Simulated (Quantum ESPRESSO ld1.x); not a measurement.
ld1.x (Quantum ESPRESSO 7.5) input

```
 &input
    atom='Np',
    iswitch=1,
    rel=2,
    dft='PZ',
    config='[Xe] 4f14 5d2',
    rel_dist='average',
    verbosity='high',
    lsmall=.true.,
    prefix='ld1',
    max_out_wfc=37,
    file_charge='ld1.rho',
 /
```

Output (excerpt):

```
     Program LD1 v.7.5 starts

     --------------------------- All-electron run ----------------------------

     dirac relativistic calculation

     atomic number is 93.00
     dft =PZ   lsd =0 sic =0 latt =0  beta=0.20 tr2=1.0E-14
     Exchange-correlation= PZ
                           (   1   1   0   0   0   0   0)
     mesh =2143 r(mesh) =  99.82319 a.u. xmin = -8.00 dx = 0.00800
     1 Ry =  13.60569312 eV, c = 137.03599908

     n l j   nl                  e(Ry)          e(Ha)          e(eV)
     Spin orbit split results
     1 0 0.5 1S 1( 2.00)   -8776.209617534   -4388.104808767-119406.4148392
     2 0 0.5 2S 1( 2.00)   -1678.904355056    -839.452177528 -22842.6574377
     2 1 0.5 2P 1( 2.00)   -1620.948204156    -810.474102078 -22054.1238340
     2 1 1.5 2P 1( 4.00)   -1324.107181837    -662.053590918 -18015.3959780
     3 0 0.5 3S 1( 2.00)    -454.966185188    -227.483092594  -6190.1302970
     3 1 0.5 3P 1( 2.00)    -428.684737350    -214.342368675  -5832.5529829
     3 1 1.5 3P 1( 4.00)    -359.989162438    -179.994581219  -4897.9020717
     4 0 0.5 4S 1( 2.00)    -145.401185632     -72.700592816  -1978.2839114
     4 1 0.5 4P 1( 2.00)    -133.524936282     -66.762468141  -1816.6993073
     4 1 1.5 4P 1( 4.00)    -115.315787799     -57.657893900  -1568.9512210
     3 2 1.5 3D 1( 4.00)    -318.630049030    -159.315024515  -4335.1826669
     3 2 2.5 3D 1( 6.00)    -304.759039819    -152.379519910  -4146.4579722
     5 0 0.5 5S 1( 2.00)     -60.357677435     -30.178838718   -821.2080368
     5 1 0.5 5P 1( 2.00)     -55.468326558     -27.734163279   -754.6850292
     5 1 1.5 5P 1( 4.00)     -50.350692582     -25.175346291   -685.0560718
     4 2 1.5 4D 1( 4.00)     -96.466109588     -48.233054794  -1312.4882838
     4 2 2.5 4D 1( 6.00)     -93.103349521     -46.551674760  -1266.7356023
     4 3 2.5 4F 1( 6.00)     -68.305414075     -34.152707038   -929.3425025
     4 3 3.5 4F 1( 8.00)     -67.405848684     -33.702924342   -917.1032919
     5 2 1.5 5D 1( 0.80)     -42.820301271     -21.410150635   -582.5998785
     5 2 2.5 5D 1( 1.20)     -41.917520748     -20.958760374   -570.3169238
     Averaged results
     1 0     1S 1( 2.00)   -8776.209617534   -4388.104808767-119406.4148392
     2 0     2S 1( 2.00)   -1678.904355056    -839.452177528 -22842.6574377
     2 1     2P 1( 6.00)   -1423.054189277    -711.527094638 -19361.6385967
     3 0     3S 1( 2.00)    -454.966185188    -227.483092594  -6190.1302970
     3 1     3P 1( 6.00)    -382.887687408    -191.443843704  -5209.4523755
     4 0     4S 1( 2.00)    -145.401185632     -72.700592816  -1978.2839114
     4 1     4P 1( 6.00)    -121.385503960     -60.692751980  -1651.5339165
     3 2     3D 1(10.00)    -310.307443504    -155.153721752  -4221.9478501
     5 0     5S 1( 2.00)     -60.357677435     -30.178838718   -821.2080368
     5 1     5P 1( 6.00)     -52.056570574     -26.028285287   -708.2657243
     4 2     4D 1(10.00)     -94.448453548     -47.224226774  -1285.0366749
     4 3     4F 1(14.00)     -67.791376709     -33.895688355   -922.3486679
     5 2     5D 1( 2.00)     -42.278632957     -21.139316478   -575.2301057

     final scf error:  9.9E-15 reached in  26 iterations

     Etot =  -57338.348027 Ry,  -28669.174013 Ha, -780127.967435 eV

     Ekin =   70870.697945 Ry,   35435.348972 Ha,  964244.967645 eV
     Encl = -145751.129059 Ry,  -72875.564530 Ha,-1983045.134307 eV
     Eh   =   18446.411916 Ry,    9223.205958 Ha,  250976.219751 eV
     Exc  =    -904.328829 Ry,    -452.164414 Ha,  -12304.020525 eV
```

Run on one thread of a shared host, so times are rough (Intel(R) Xeon(R) Processor @ 2.60GHz): 0.62 s of CPU time, 1.6 s wall, 26 iterations on 2143 mesh points.
